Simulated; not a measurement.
Calculated with an electronic-structure code (gas phase, PBE0-D4/def2-TZVP geometries, no zero-point term in ΔE). CCSD(T)/CBS is the MP2 limit (def2-TZVPP, def2-QZVPP) plus CCSD(T) − MP2 in def2-TZVPP, frozen cores. This one scheme is used for every species. Functionals use def2-TZVPP. HSE06 is defined as in plane-wave codes. One conformer a species, not always the lowest.

Reaction (cleavage of the Si–Si bond): `[SiH3][SiH]1[SiH2]S1` + `CCS` → `CCS[SiH3]` + `[SiH2]1[SiH2]S1`

CCSD(T)/CBS gives -0.43 eV.

(1) Another level gave -0.36 eV. Which?
A. CAM-B3LYP/def2-TZVPP
B. HF/def2-TZVPP
C. PBE-D4/def2-TZVPP
D. HSE06/def2-TZVPP

Largest T1 diagnostic among the species: 0.014.

Results:

(1) D. HSE06 -0.36, CAM-B3LYP -0.44, HF/def2-TZVPP -0.52, PBE-D4 -0.32 eV.

In def2-TZVPP, CCSD(T) changes the Hartree–Fock value by +0.11 eV (the triples alone add +0.01 eV) and MP2 changes it by +0.03 eV. At CCSD(T), def2-SVP lies +0.07 eV from the extrapolated value and def2-TZVPP +0.02 eV.

CCSD(T)/CBS has its own doubt, a few kJ/mol and more with outer-core shells, so smaller differences from it don't rank the levels.

Wall-clock times of runs on species here (7 to 12 atoms): CCSD(T)/def2-SVP single point (4 runs), 0.7 to 11 s each; PBE0-D4/def2-TZVP vibrational analysis (4 runs), 36 s to 6.6 min each. They ran on 2 to 4 threads of various Arm Neoverse and Intel Xeon processors (where recorded). Some hosts were shared, and the program was a development build.
